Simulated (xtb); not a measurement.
C₃H₉O₄Si, charge -1, singlet, at a GFN2-xTB geometry (a state made from the parent by changing its charge); GFN-FF (xtb).

Here is a job for xtb.
```
$ xtb mol.xyz --gfnff --chrg -1 --json

# file mol.xyz
17

C     -0.28071699     2.27170060     0.27449872
O     -0.09760462     1.29720754    -0.68989778
Si     0.05791588    -0.33604541    -0.25867133
O      0.25046970    -1.21306027    -1.50309401
O     -1.24524834    -0.63426799     0.75526877
C     -2.44777024    -0.79704826     0.10866932
O      1.23254140    -0.35197576     0.93919993
C      2.52287744    -0.23933130     0.47770883
H     -0.36587870     3.24610308    -0.22545273
H     -1.19256683     2.09516575     0.86064947
H      0.56230897     2.30876910     0.97763746
H     -2.76528905     0.13096642    -0.38754502
H     -2.37671790    -1.56670478    -0.66713248
H     -3.21346606    -1.08705624     0.83898582
H      3.21836406    -0.36828278     1.31641569
H      2.70036910     0.74363719     0.01873827
H      2.73444798    -0.99311638    -0.28797457
```

What the program printed (banner, timings and long lists left out):

```
   ID    Z sym.   atoms
    1    6 C      1, 6, 8
    2    8 O      2, 4, 5, 7
    3   14 Si     3
    4    1 H      9-17

           -------------------------------------------------
          |                Calculation Setup                |
           -------------------------------------------------

          ==================== Thresholds ====================
          CN  :   150.00000
          rep :   500.00000
          disp:  2500.00000
          HB1 :   250.00000
          HB2 :   450.00000

          Pauling EN used:
          Z : 1  EN :  2.20
          Z : 6  EN :  2.55
          Z : 8  EN :  3.44
          Z :14  EN :  1.90
          electric field strengths (au): 0.000

           -------------------------------------------------
          |           Force Field Initialization            |
           -------------------------------------------------

          distances ...
          ----------------------------------------
          generating topology and atomic info file ...
          pair mat ...
          computing topology distances matrix with Floyd-Warshall algo ...
          making topology EEQ charges ...
          #fragments for EEQ constrain: 1
          ----------------------------------------
          generating topology and atomic info file ...
          pair mat ...
          computing topology distances matrix with Floyd-Warshall algo ...
          making topology EEQ charges ...
          #fragments for EEQ constrain: 1
          rings ...
          # BATM   96
          # H in HB   0
          doing iterative Hueckel for 1 subsystem(s) ...

  atom   neighbors  erfCN metchar sp-hybrid imet pi  qest     coordinates
    1  C       4    3.54   0.00         3    0    0   0.060   -0.530478    4.292892    0.518727
    2  O       2    1.92   0.00         3    0    0  -0.424   -0.184446    2.451367   -1.303718
    3  Si      4    3.76   0.10         3    0    0   0.669    0.109445   -0.635034   -0.488818
    4  O       1    0.98   0.00         2    0    0  -0.499    0.473319   -2.292352   -2.840436
    5  O       2    1.92   0.00         3    0    0  -0.424   -2.353178   -1.198593    1.427251
    6  C       4    3.60   0.00         3    0    0   0.060   -4.625615   -1.506203    0.205355
    7  O       2    1.92   0.00         3    0    0  -0.424    2.329166   -0.665138    1.774831
    8  C       4    3.60   0.00         3    0    0   0.060    4.767547   -0.452271    0.902739
    9  H       1    0.97   0.01         0    0    0  -0.009   -0.691411    6.134246   -0.426044
   10  H       1    0.97   0.01         0    0    0  -0.009   -2.253625    3.959289    1.626392
   11  H       1    0.97   0.01         0    0    0  -0.009    1.062610    4.362941    1.847467
   12  H       1    0.97   0.01         0    0    0  -0.009   -5.225639    0.247491   -0.732354
   13  H       1    0.97   0.00         0    0    0  -0.009   -4.491346   -2.960643   -1.260698
   14  H       1    0.97   0.00         0    0    0  -0.009   -6.072571   -2.054239    1.585453
   15  H       1    0.97   0.00         0    0    0  -0.009    6.081827   -0.695954    2.487665
   16  H       1    0.97   0.01         0    0    0  -0.009    5.102958    1.405271    0.035410
   17  H       1    0.97   0.00         0    0    0  -0.009    5.167358   -1.876718   -0.544193

          #atoms :   17
          #bonds :   16
          #angl  :   27
          #tors  :   24
          #nmol  :   1
          #optfrag :   1
           -------------------------------------------------
          |                   G F N - F F                   |
          |          A general generic force-field          |
          |                  Version 1.0.3                  |
           -------------------------------------------------
          Number of HB bonds (bound hydrogen)     0
          Number of HB bonds (unbound hydrogen)   0
          Number of XB bonds                      0

         :::::::::::::::::::::::::::::::::::::::::::::::::::::
         ::                     SUMMARY                     ::
         :::::::::::::::::::::::::::::::::::::::::::::::::::::
         :: total energy              -3.535247278384 Eh    ::
         :: gradient norm              0.074817838502 Eh/a0 ::
         ::.................................................::
         :: bond energy               -2.252175293927 Eh    ::
         :: angle energy               0.014507291598 Eh    ::
         :: torsion energy            -0.002631789901 Eh    ::
         :: repulsion energy           0.130240885762 Eh    ::
         :: electrostat energy        -1.416342584262 Eh    ::
         :: dispersion energy         -0.009585381125 Eh    ::
         :: HB energy                  0.000000000000 Eh    ::
         :: XB energy                  0.000000000000 Eh    ::
         :: bonded atm energy          0.000739593470 Eh    ::
         :: external energy            0.000000000000 Eh    ::
         :: add. restraining           0.000000000000 Eh    ::
         :: total charge              -1.000000000000 e     ::
         :::::::::::::::::::::::::::::::::::::::::::::::::::::

           -------------------------------------------------
          |                Property Printout                |
           -------------------------------------------------

molecular dipole:
                 x           y           z       tot (Debye)
 q only:       -0.102       0.610       0.429       1.914

           -------------------------------------------------
          | TOTAL ENERGY               -3.535247278384 Eh   |
          | GRADIENT NORM               0.074817838502 Eh/α |
           -------------------------------------------------
########################################################################
[WARNING] Runtime exception occurred
-1- gfnff_setup: Could not read topology file.
########################################################################

normal termination of xtb
```
